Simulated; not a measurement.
Cost and result for the atomization energy of C4H12OSiZn, SMILES `[CH3][Zn][O][Si](C)(C)C` (19 atoms, 18 bonds).

```xyz
19

C     0.365    2.724    3.125
Zn    0.564    1.491    1.670
O     0.812    0.365    0.332
Si    0.086   -0.626   -0.737
C    -1.778   -0.572   -0.527
C     0.524   -0.085   -2.475
C     0.683   -2.378   -0.461
H    -0.014    2.212    4.012
H     1.324    3.181    3.375
H    -0.336    3.518    2.861
H    -2.166    0.439   -0.686
H    -2.278   -1.231   -1.243
H    -2.074   -0.892    0.476
H     0.079   -0.748   -3.223
H     0.169    0.930   -2.672
H     1.607   -0.094   -2.621
H     0.428   -2.727    0.543
H     1.769   -2.438   -0.570
H     0.235   -3.070   -1.180
```

Charge 0, multiplicity 1. For Zn the d shell is correlated and the shells below it are frozen. Scalar relativity is left out up to krypton. Geometry: relaxed with PBE0-D4/def2-TZVP. It is one conformer, not always the lowest. Program: an electronic-structure code. All runs use 2 threads of an AMD EPYC 7R13 on a shared host and a share of an NVIDIA H100 80 GB. Times are those of one run each, without the atoms' runs, and a repeat can differ threefold. Electronic energies, without spin–orbit coupling; frozen cores. CCSD(T)/CBS adds CCSD(T) − MP2 in def2-TZVPP to the MP2 limit, and its time is that of the two runs behind it. T1 = 0.013. With those shells the extrapolation isn't a true limit.

CCSD(T)/CBS is a level of theory with its own doubt, some kJ/mol a heavy atom from the limit and from the frozen cores, so smaller differences don't rank the functionals.

```
                             level  functions  wall time
                PBE0-D4/def2-TZVPP        429      4.5 s
            LDA (SPW92)/def2-TZVPP        429      5.5 s
   PBE-D4/def2-TZVPP (with forces)        429      5.5 s
              revPBE-D4/def2-TZVPP        429        6 s
             r2SCANh-D4/def2-TZVPP        429      6.5 s
           CAM-B3LYP-D4/def2-TZVPP        429      7.5 s
                BLYP-D4/def2-TZVPP        429      7.5 s
r2SCAN-D4/def2-TZVPP (with forces)        429        8 s
                  CCSD(T)/def2-SVP        179        9 s
                 B2PLYP/def2-TZVPP        429       12 s
                    MP2/def2-QZVPP        815       16 s
                CCSD(T)/def2-TZVPP        429       31 s
                 CCSD(T)/CBS(def2)          –       47 s
```

(1) What atomization energy does each give, and how far from CCSD(T)/CBS? (Estimate.)

Results:

(1) The calculation gave: 
```
                             level  atomization (kJ/mol)  difference from CCSD(T)/CBS  per bond
                PBE0-D4/def2-TZVPP                7076.5                         -7.1      -0.4
            LDA (SPW92)/def2-TZVPP                7968.6                        885.0      49.2
   PBE-D4/def2-TZVPP (with forces)                7145.2                         61.6       3.4
              revPBE-D4/def2-TZVPP                6994.8                        -88.8      -4.9
             r2SCANh-D4/def2-TZVPP                7077.7                         -5.9      -0.3
           CAM-B3LYP-D4/def2-TZVPP                7104.1                         20.5       1.1
                BLYP-D4/def2-TZVPP                7006.2                        -77.4      -4.3
r2SCAN-D4/def2-TZVPP (with forces)                7107.7                         24.1       1.3
                  CCSD(T)/def2-SVP                6715.3                       -368.3     -20.5
                 B2PLYP/def2-TZVPP                6997.5                        -86.1      -4.8
                    MP2/def2-QZVPP                7107.5                         23.9       1.3
                CCSD(T)/def2-TZVPP                6922.8                       -160.8      -8.9
                 CCSD(T)/CBS(def2)                7083.6                          0.0       0.0
```

In def2-TZVPP, CCSD(T) changes the Hartree–Fock value by +1588.8 kJ/mol (the triples alone add +83.3 kJ/mol) and MP2 changes it by +1676.4 kJ/mol; breaking electron pairs costs correlation energy, which Hartree–Fock lacks. From PBE to PBE0 (25 % exact exchange), in def2-TZVPP and without D4, the atomization energy moves by −62.9 kJ/mol: exact exchange takes away binding that semilocal exchange gives to molecules. Leaving LDA and LC-ωPBE aside and taking each functional with its dispersion term where it has one, the values, not all of them listed here, spread over 229.4 kJ/mol, from BHLYP-D4 to PBE-D4. LDA lies +864.9 kJ/mol from PBE without D4, its usual overbinding.
